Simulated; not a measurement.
Gas-phase electronic energies from the program, PBE0-D4/def2-TZVP geometries. CCSD(T)/CBS is the MP2 limit (def2-TZVPP, def2-QZVPP) plus CCSD(T) − MP2 in def2-TZVPP, frozen cores. This one scheme is used for every species. DFT in def2-TZVPP. HSE06 is defined as in plane-wave codes. For Li outer-core shells are correlated without core-valence functions, which leaves a few kJ/mol of doubt a bond. Each species was taken in one conformer, which may not be the lowest.

`[Li][c]1ccccc1` + `OB(F)F` → `[Li][OH]` + `FB(F)c1ccccc1`  (redistribution)

`[Li][c]1ccccc1`:

Z-matrix (Å, degrees):
```
C
C 1 1.406
C 1 1.406 2 114.3
Li 1 1.957 2 122.9 3 -180.0
C 2 1.391 1 123.4 3 0.0
H 2 1.090 1 119.8 3 -180.0
C 3 1.391 1 123.4 2 -0.0
H 3 1.091 1 119.8 2 180.0
C 5 1.387 2 119.9 1 -0.0
H 5 1.086 2 120.2 1 180.0
H 7 1.086 3 120.2 1 -180.0
H 9 1.085 5 120.5 2 -180.0
```

`OB(F)F`:

Cartesian coordinates in Å:
```
O 0.178 0.695 -0.720
B 0.132 -0.325 0.156
F 1.070 -1.248 0.126
F -0.834 -0.438 1.060
H -0.546 1.317 -0.622
```

`[Li][OH]`:

Z-matrix (Å, degrees):
```
O
Li 1 1.571
H 1 0.948 2 180.0
```

`FB(F)c1ccccc1`:

Cartesian coordinates in Å:
```
F -0.147 -3.214 -0.674
B -0.852 -2.230 -0.138
F -2.055 -2.547 0.316
C -0.302 -0.791 -0.049
C 0.971 -0.484 -0.535
C 1.466 0.807 -0.456
C 0.691 1.809 0.112
C -0.576 1.522 0.600
C -1.068 0.230 0.519
H 1.575 -1.268 -0.978
H 2.455 1.035 -0.835
H 1.078 2.820 0.175
H -1.178 2.307 1.043
H -2.058 0.004 0.900
```

```json
{"level": "r2SCANh-D4", "ΔE (kJ/mol)": "-56.6", "difference from CCSD(T)/CBS": "1.3"}
{"level": "CAM-B3LYP-D4", "ΔE (kJ/mol)": "-65.0", "difference from CCSD(T)/CBS": "-7.1"}
{"level": "ωB97X-V", "ΔE (kJ/mol)": "-58.9", "difference from CCSD(T)/CBS": "-1.0"}
{"level": "B2PLYP", "ΔE (kJ/mol)": "-58.7", "difference from CCSD(T)/CBS": "-0.8"}
{"level": "r2SCANh", "ΔE (kJ/mol)": "-55.5", "difference from CCSD(T)/CBS": "2.4"}
{"level": "r2SCAN0", "ΔE (kJ/mol)": "-52.8", "difference from CCSD(T)/CBS": "5.1"}
{"level": "HSE06", "ΔE (kJ/mol)": "-54.1", "difference from CCSD(T)/CBS": "3.8"}
{"level": "BHLYP", "ΔE (kJ/mol)": "-56.9", "difference from CCSD(T)/CBS": "1.0"}
{"level": "CCSD/def2-SVP", "ΔE (kJ/mol)": "-36.6", "difference from CCSD(T)/CBS": "21.3"}
{"level": "CCSD(T)/def2-SVP", "ΔE (kJ/mol)": "-36.4", "difference from CCSD(T)/CBS": "21.5"}
{"level": "CCSD(T)/CBS", "ΔE (kJ/mol)": "-57.9", "difference from CCSD(T)/CBS": "0"}
```

Largest T1 diagnostic among the species: 0.013.

The D4 term adds −3.1 kJ/mol with B3LYP and −2.1 kJ/mol with PBE0; it sums over pairs of atoms, weighted by their polarisabilities, and B3LYP, whose exchange is more repulsive, gets the larger term. At CCSD(T), def2-SVP lies +21.5 kJ/mol from the extrapolated value and def2-TZVPP +10.6 kJ/mol. In def2-TZVPP, CCSD(T) changes the Hartree–Fock value by −7.0 kJ/mol (the triples alone add +0.5 kJ/mol) and MP2 changes it by −12.4 kJ/mol.

B3LYP here is the variant with VWN-RPA as its local correlation; programs differ in this.

CCSD(T)/CBS has its own doubt, a few kJ/mol and more with outer-core shells, so smaller differences from it don't rank the levels.

Wall times of runs on species here (3 to 14 atoms): PBE0-D4/def2-TZVPP single point (4 runs), 0.51 to 2.9 s each on 2 to 4 threads, plus one NVIDIA H100 GPU for one of the runs; B3LYP-D4/def2-TZVPP single point (4 runs), 0.71 to 6.5 s each on 2 to 4 threads, plus one NVIDIA H100 GPU for one of the runs; CCSD(T)/def2-SVP single point (4 runs), 0.4 to 6 s each on 2 to 4 threads, plus one NVIDIA H100 GPU for one of the runs; PBE0-D4/def2-TZVP relaxation (4 runs), 2.3 to 89 s each on 2 to 4 threads, plus one NVIDIA H100 GPU for one of the runs; MP2/def2-QZVPP single point (2 runs), 7 to 26 s each on 2 to 4 threads, plus one NVIDIA H100 GPU for one of the runs; PBE0-D4/def2-TZVP vibrational analysis (4 runs), 5.5 s to 2.6 min each on 2 to 4 threads, plus one NVIDIA H100 GPU for one of the runs. They ran on AMD EPYC 7R13 or Intel Xeon Platinum 8259CL (where recorded). Some hosts and some GPUs were shared, so the times are rough. The program was a development build.
